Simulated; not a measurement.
U5+, configuration [Rn] 5f1.

Calculated with a radial shooting solver on a logarithmic mesh with Libxc functionals: Dirac Kohn-Sham, exchange-only PBE, spin-unpolarised, spherical densities, finite nucleus; open shells fill j = l - 1/2 first; Fermi nuclear charge, rms radius 5.8571 fm.

Energy parts (eV):
part                   energy
total              -763417.79
kinetic             933685.16
electron-nucleus  -1964233.69
Hartree             279944.56
exchange            -12813.81

Orbitals (lengths in bohr, moments of r in powers of bohr):
orbital,occ.,eigenvalue (eV),<r>,<r^4>,small-component weight
1s1/2,2,-115701.3,0.01366,1.964e-07,1.27e-01
2s1/2,2,-21655.34,0.05656,0.00002664,3.00e-02
2p1/2,2,-20906.22,0.04577,0.00001520,3.02e-02
2p3/2,4,-17079.53,0.05599,0.00002872,2.55e-02
3s1/2,2,-5507.845,0.1472,0.0009473,1.03e-02
3p1/2,2,-5162.139,0.1382,0.0008021,1.03e-02
3p3/2,4,-4280.532,0.1566,0.001275,8.89e-03
3d3/2,4,-3724.523,0.1351,0.0008070,8.79e-03
3d5/2,6,-3545.583,0.1405,0.0009216,8.44e-03
4s1/2,2,-1443.874,0.3201,0.01924,3.74e-03
4p1/2,2,-1287.157,0.3183,0.01957,3.64e-03
4p3/2,4,-1057.258,0.3548,0.02984,3.11e-03
4d3/2,4,-805.3769,0.3516,0.03135,2.90e-03
4d5/2,6,-763.0744,0.3626,0.03524,2.77e-03
4f5/2,6,-432.1628,0.3519,0.03769,2.43e-03
4f7/2,8,-421.1385,0.3574,0.03989,2.38e-03
5s1/2,2,-362.8274,0.6672,0.3468,1.20e-03
5p1/2,2,-301.7555,0.6935,0.4155,1.11e-03
5p3/2,4,-247.0809,0.7714,0.6350,9.31e-04
5d3/2,4,-156.8961,0.8610,1.058,7.44e-04
5d5/2,6,-148.6798,0.8878,1.197,7.05e-04
5f5/2,1,-53.9623,1.259,6.167,3.62e-04
5f7/2,0,-52.8960,1.281,6.607,3.51e-04
6s1/2,2,-96.9899,1.423,7.104,3.19e-04
6p1/2,2,-78.1052,1.557,10.40,2.67e-04
6p3/2,4,-67.4958,1.737,16.00,2.19e-04

The highest occupied level is 5f5/2 at -53.962 eV. The electron density at the nucleus is 6.135e+06 e/bohr^3. The density falls to 0.001 e/bohr^3 at r = 3.33 bohr. Summed over all electrons, <r^2> = 43.74 bohr^2, which gives a Langevin (diamagnetic) susceptibility term of -34.6 x 10^-6 cm^3/mol.

Cost: the calculation behind this took 0.19 s (wall time) on one thread (processor not recorded).
